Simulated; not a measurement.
Geometry (Å), basis cc-pVTZ-DK:
```xyz
6

C     -0.57154     0.14376     0.12078
N      0.73490    -0.28739    -0.23341
H     -0.87699     0.12027     1.22000
H     -1.32438    -0.51033    -0.36254
H     -0.90475     1.19114    -0.18596
H      1.39105     0.34810     0.23767
```

Output of a run of the program:

```
WARN dft: RAYON_NUM_THREADS=1 ignored (pool sized by the plan → 1); use --threads N
Functional definition: HF
integrals: 0.17 GiB planned
662 factors; integrals over basis functions are off by at most 1.1e-3 eV
mean field: 0.22 GiB planned
mean field evaluation 1: about -2573.2844 eV, gradient 2.1e1 eV
mean field evaluation 2: about -2573.2855 eV, gradient 2.1e1 eV
mean field evaluation 4: about -2574.4616 eV, gradient 2.9e0 eV
mean field evaluation 8: about -2574.4870 eV, gradient 3.0e-4 eV
mean field evaluation 16: about -2574.4856 eV, gradient 5.4e-1 eV
mean field -2574.48698657 eV, -94.6106517066 hartree, gradient 2.1e-6 eV, S^2 0.000000; 0 other end points of the search recorded, 0 dependent functions left out
2 core orbitals not correlated
reference -2574.48698657 eV, -94.6106517066 hartree; 7, 7 occupied and 107, 107 virtual orbitals, 662 factors
second order -11.32357605 eV of doubles, -0.00000000 eV of singles
coupled cluster: 0.36 GiB planned
cycle   1  -11.50824891 eV  change   -1.8e-1 eV  update   7.0e-2
cycle   2  -11.78167047 eV  change   -2.7e-1 eV  update   2.0e-2
cycle   3  -11.84102820 eV  change   -5.9e-2 eV  update   1.1e-2
cycle   4  -11.83823378 eV  change    2.8e-3 eV  update   2.9e-3
cycle   5  -11.83778366 eV  change    4.5e-4 eV  update   1.8e-3
cycle   6  -11.83811590 eV  change   -3.3e-4 eV  update   7.2e-4
cycle   7  -11.83784888 eV  change    2.7e-4 eV  update   2.5e-4
cycle   8  -11.83783871 eV  change    1.0e-5 eV  update   8.5e-5
cycle   9  -11.83785513 eV  change   -1.6e-5 eV  update   2.3e-5
cycle  10  -11.83784660 eV  change    8.5e-6 eV  update   8.7e-6
perturbative correction -0.46851649 eV, -0.0172176633 hartree
Total energy: -2586.79334966 eV, -95.0629022083 hartree
Relativity: scalar
```

Q: Write an input that produces this run.

A: Several could match; the one computed here: 
Input:
```yaml
crystal:
  periodic: [false, false, false]
  atoms:
    - {symbol: C, position_ang: [-0.57153523, 0.14375636, 0.12078110]}
    - {symbol: N, position_ang: [0.73489764, -0.28738991, -0.23340796]}
    - {symbol: H, position_ang: [-0.87698954, 0.12027364, 1.22000294]}
    - {symbol: H, position_ang: [-1.32437512, -0.51032725, -0.36254457]}
    - {symbol: H, position_ang: [-0.90475479, 1.19114357, -0.18595523]}
    - {symbol: H, position_ang: [1.39104735, 0.34810127, 0.23766597]}
basis:
  gaussian:
    orbitals: cc-pVTZ-DK
total_charge: -1
magnetization: {spin_polarized: false}
correlation: {method: ccsd_t, electrons: outside_noble_gas}
```
